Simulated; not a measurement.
Ds XCIV, configuration [Ne] 3s2 3p5. All-electron calculation, Dirac Kohn-Sham, PBE, spin-unpolarised, spherical densities, finite nucleus; open shells fill j = l - 1/2 first; Fermi nuclear charge, rms radius 6.05 fm (estimated from 0.836 A^(1/3) + 0.57 fm). Program: a radial shooting solver on a logarithmic mesh with Libxc functionals.

Normalised radial functions P(r) = r R(r) (large component), r in bohr:

r           2p3/2    3s1/2    3p1/2
0.0006267  0.0175   0.8207   0.2203
0.0007777  0.0257   0.9162   0.2594
0.0009653  0.0378   1.0156   0.3051
0.001188   0.0547   1.1126   0.3570
0.001475   0.0800   1.2105   0.4209
0.001831   0.1166   1.2996   0.4973
0.002254   0.1668   1.3694   0.5853
0.002797   0.2406   1.4142   0.6945
0.003472   0.3446   1.4164   0.8252
0.004309   0.4894   1.3584   0.9801
0.005305   0.6791   1.2270   1.1535
0.006584   0.9420   0.9925   1.3572
0.008171   1.2854   0.6421   1.5781
0.01014    1.7191   0.1712   1.8003
0.01249    2.2215  -0.3806   1.9881
0.0155     2.8131  -1.0066   2.1104
0.01923    3.4301  -1.5921   2.0938
0.02387    3.9917  -1.9940   1.8587
0.02939    4.3747  -2.0462   1.3549
0.03648    4.4881  -1.6042   0.5074
0.04527    4.2196  -0.6068  -0.6226
0.05574    3.5922   0.7477  -1.8141
0.06917    2.6690   2.2058  -2.8687
0.08585    1.6849   3.2213  -3.4079
0.1066     0.8693   3.4051  -3.2357
0.1312     0.3630   2.7887  -2.4906
0.1628     0.1083   1.7312  -1.4861
0.2021     0.0221   0.7894  -0.6626
0.2508     0.0028   0.2501  -0.2079
0.3088     0.0002   0.0545  -0.0454
0.3832     0.0000   0.0066  -0.0056

2p3/2: eigenvalue -35202 eV, 0 radial nodes, <r> = 0.0450 bohr, 90 % of the charge inside 0.0732 bohr. 3s1/2: eigenvalue -18022.2 eV, 2 radial nodes at r = 0.0109, 0.0499 bohr, <r> = 0.105 bohr, 90 % of the charge inside 0.156 bohr. 3p1/2: eigenvalue -17688.8 eV, 1 radial node at r = 0.0404 bohr, <r> = 0.0966 bohr, 90 % of the charge inside 0.147 bohr.

Time and hardware: the run behind this took 0.09 s (wall time) on one thread (processor not recorded).
